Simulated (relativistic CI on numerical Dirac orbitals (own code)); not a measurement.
Method of calculation: Dirac-Coulomb-Breit CI, orbitals from a KLI potential per configuration, QED by a radiative potential, unscaled Slater integrals (own radial code, finite nucleus).

Configuration list (outside the closed core [Ne]): 3s2 3p6 3d8, 3s2 3p5 3d9, 3s2 3p4 3d10, 3s 3p6 3d9, 3p6 3d10, 3s 3p5 3d10, 3s2 3p6 3d7 4s, 3s2 3p6 3d7 4p, 3s2 3p4 3d9 4s, 3s2 3p6 3d7 4d, 3s2 3p5 3d8 4s, 3s2 3p6 3d7 4f, 3s2 3p4 3d9 4p, 3s2 3p6 3d6 4s2, 3s2 3p5 3d8 4p, 3s2 3p4 3d9 4d, 3s 3p5 3d9 4s, 3s2 3p6 3d6 4s 4p, 3s2 3p5 3d8 4d, 3s2 3p6 3d6 4s 4d, 3s2 3p6 3d7 5s, 3s 3p5 3d9 4p, 3s2 3p6 3d6 4p2, 3s2 3p5 3d8 4f, 3s2 3p5 3d7 4s2, 3s 3p6 3d8 4s, 3s2 3p6 3d7 5p, 3s 3p5 3d9 4d, 3s2 3p6 3d6 4p 4d, 3s2 3p6 3d7 5d, 3s2 3p5 3d7 4s 4p, 3s2 3p6 3d7 5f, 3p6 3d9 4s, 3s2 3p6 3d7 5g, 3s 3p6 3d8 4p, 3s2 3p4 3d8 4s2. Levels of other configurations are missing.

At this charge energies of transitions that change n are usually good to better than 1 %, and those within a shell (Δn = 0) to a few per cent.

Outline of the computed level scheme of Rf LXXIX. Lowest level of each configuration: 3s2 3p6 3d8 3F_4 at 0.00 eV; 3s2 3p5 3d9 3F°_4 at 916.11 eV; 3s2 3p4 3d10 3P_2 at 1881.85 eV; 3s 3p6 3d9 3D_3 at 3164.65 eV; 3s2 3p6 3d7 4s 5F_5 at 3611.00 eV; 3s2 3p6 3d7 4p 3F°_4 at 3786.62 eV.

Some strong electric-dipole decays among the lowest 45 levels: 3s2 3p4 3d10 1D_2 → 3s2 3p5 3d9 3F°_3 (1.0e+14 s⁻¹); 3s2 3p5 3d9 3D°_1 → 3s2 3p6 3d8 3F_2 (8.7e+13 s⁻¹); 3s 3p6 3d9 3D_3 → 3s2 3p5 3d9 3F°_4 (7.3e+13 s⁻¹); 3s2 3p5 3d9 3F°_3 → 3s2 3p6 3d8 1G_4 (7.0e+13 s⁻¹); 3s 3p6 3d9 3D_2 → 3s2 3p5 3d9 3F°_3 (5.4e+13 s⁻¹); 3s2 3p5 3d9 3F°_2 → 3s2 3p6 3d8 3F_2 (4.8e+13 s⁻¹); 3s 3p6 3d9 1D_2 → 3s2 3p5 3d9 1D°_2 (4.2e+13 s⁻¹); 3s2 3p5 3d9 3P°_2 → 3s2 3p6 3d8 3P_2 (3.8e+13 s⁻¹).

LS names give the leading component of a level, which can be under half, so a name can repeat, a term be missing and a line seem to break the LS rules.

The calculation behind this needed 9.6 s on one thread (processor not recorded).
